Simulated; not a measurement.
A set of 12 reactions (group exchange), with CCSD(T)/CBS values in kJ/mol:

| reaction | ΔE |
| --- | --- |
| `O[SiH](O)C[SiH2]Cl` + `[AlH3]` → `O[SiH](O)[AlH2]` + `C[SiH2]Cl` | 46.5 |
| `CN([SiH3])B[SiH3]` + `N=C[SiH3]` → `N=C([SiH3])[SiH3]` + `CNB[SiH3]` | 39.1 |
| `N=C(S)[TeH]` + `CCl` → `ClC[TeH]` + `N=CS` | 17.4 |
| `[ZnH][CH2]C1CO1` + `BCl` → `Cl[BH][ZnH]` + `CC1CO1` | 12.1 |
| `B[SiH](F)S` + `C/N=C/NC` → `B[Si](C)(F)S` + `CNC=N` | -71.7 |
| `CBS` + `[SiH3]SC1CO1` → `CB([SiH3])S` + `SC1CO1` | 72.6 |
| `CC(C)[Si]Cl` + `COC(C)=O` → `CO[Si]Cl` + `CC(=O)C(C)C` | -115.0 |
| `N#CCC#N` + `C[SiH2]C` → `C[SiH](C)C#N` + `CC#N` | -103.3 |
| `C[Se]C` + `[Cl][InH2]` → `C[Se][InH][Cl]` + CH₄ | -166.8 |
| `B[SiH](F)S` + `[AlH3]` → `F[SiH]([AlH2])S` + BH₃ | -12.4 |
| `CO[Si](Cl)(Cl)Cl` + `C#C` → `C#C[Si](Cl)(Cl)Cl` + CH₃OH | 78.7 |
| `C=C(CCl)[SiH2]F` + `FC[SiH3]` → `F[SiH2]C(F)[SiH3]` + `C=CCCl` | 13.4 |

Gas-phase electronic energies from the program, PBE0-D4/def2-TZVP geometries. CBS: MP2 limit from def2 TZ/QZ plus the TZ coupled-cluster correction, frozen cores. This one scheme is used for every species. Functionals use def2-TZVPP. B3LYP here is the variant with VWN-RPA as its local correlation; programs differ in this. def2 core potentials past Kr. For In, Se, Te outer-core shells are correlated without core-valence functions, which leaves a few kJ/mol of doubt a bond. Scalar relativity is left out up to krypton. One conformer a species, not always the lowest. Close contacts that the SMILES don't draw, and that count in the energies: S···B 2.08 Å in `B[SiH](F)S`; S···B 2.10 Å in `B[Si](C)(F)S`; S···Al 2.53 Å in `F[SiH]([AlH2])S`.

(1) Give the mean, mean absolute and largest difference (level minus CCSD(T)/CBS, kJ/mol) for: PBE-D4, r2SCAN-D4, PBE0-D4, B3LYP-D4, ωB97X-V, ωB97M-V, PBE, PBE0, B3LYP, CCSD/def2-TZVPP, CCSD(T)/def2-TZVPP, MP2/def2-QZVPP, SCS-MP2/def2-QZVPP, MP2/CBS(def2). (Estimate.)

The largest T1 diagnostic in the set is 0.015, for `Cl[BH][ZnH]` (customary mark 0.02).

CCSD(T)/CBS is a level of theory with its own doubt, and the functionals carry their triple-zeta basis error, so these figures describe this set and don't rank the functionals.

Answers

(1) Computed: 
```tsv
level	mean	mean absolute	largest
PBE-D4	-0.6	9.4	-16.8
r2SCAN-D4	0.7	3.5	9.1
PBE0-D4	0.1	5.9	12.6
B3LYP-D4	0.3	2.5	-4.6
ωB97X-V	1.7	3.2	12.6
ωB97M-V	2.0	3.0	10.2
PBE	-1.9	11.3	-25.5
PBE0	-0.9	7.6	-16.5
B3LYP	-1.8	5.5	-15.9
CCSD/def2-TZVPP	1.1	2.3	10.5
CCSD(T)/def2-TZVPP	1.6	2.2	8.8
MP2/def2-QZVPP	2.6	4.3	8.6
SCS-MP2/def2-QZVPP	1.8	3.0	6.7
MP2/CBS(def2)	1.9	4.7	8.7
```

Wall-clock times of runs on species here (4 to 16 atoms): PBE-D4/def2-TZVPP single point (46 runs), 0.3 to 4.9 s each on 2 to 4 threads, plus one NVIDIA H100 GPU for 4 of the runs; wB97X-V/def2-TZVPP single point (46 runs), 0.75 to 14 s each on 2 to 4 threads, plus one NVIDIA H100 GPU for 4 of the runs; CCSD(T)/def2-QZVPP single point (10 runs), 4.6 to 87 s each on 2 to 4 threads, plus one NVIDIA H100 GPU for one of the runs; PBE0-D4/def2-TZVP vibrational analysis (37 runs), 1.7 s to 3.6 min each on 2 to 4 threads. They ran on various AMD EPYC, Arm Neoverse and Intel Xeon processors (where recorded). Some hosts and some GPUs were shared with other jobs. The program was a development build.
